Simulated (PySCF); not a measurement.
**Radon: a sound run and one with changed settings**

Sound run: Rn⁺ [Xe] 4f14 5d10 6s2 6p5, Rn²⁺ [Xe] 4f14 5d10 6s2 6p4. Calculation: PySCF 2.14, in cc-pVDZ-PP with ECP60MDF; a scalar-relativistic core potential. The sound run starts from symmetry-adapted Hartree-Fock orbitals and uses a fine grid where one is needed.

Changed run: 26 angular points. This setting is unsound on purpose.

```json
{"species": "Rn⁺", "method": "UHF", "sound run (hartree)": "-287.13787", "changed run (hartree)": "-287.13787", "converged": "yes"}
{"species": "Rn⁺", "method": "B3LYP", "sound run (hartree)": "-288.35144", "changed run (hartree)": "-288.35137", "converged": "yes"}
{"species": "Rn⁺", "method": "LDA", "sound run (hartree)": "-287.91820", "changed run (hartree)": "-287.91825", "converged": "yes"}
{"species": "Rn²⁺", "method": "UHF", "sound run (hartree)": "-286.44267", "changed run (hartree)": "-286.44267", "converged": "yes"}
{"species": "Rn²⁺", "method": "B3LYP", "sound run (hartree)": "-287.61496", "changed run (hartree)": "-287.61485", "converged": "yes"}
{"species": "Rn²⁺", "method": "LDA", "sound run (hartree)": "-287.17499", "changed run (hartree)": "-287.17505", "converged": "yes"}
```

Ionisation energy of Rn⁺:

```tsv
method	sound run (eV)	changed run (eV)
UHF	18.917	18.917
B3LYP	20.041	20.042
LDA	20.224	20.224
```

A coarse angular grid integrates products of high-l functions wrongly, so density functionals can shift, and the SCF can exploit the error; Hartree-Fock and MP2 need no grid.

For comparison, NIST gives 18.99 ± 0.06 eV between the lowest levels.

Run times: 14 of the runs behind this (PySCF) took 0.03 to 0.43 s of wall time each (median 0.08 s), on one thread of Arm Neoverse V1. The hosts were shared with other jobs, which can slow a run. Work shared with other runs, such as the integrals, isn't counted.
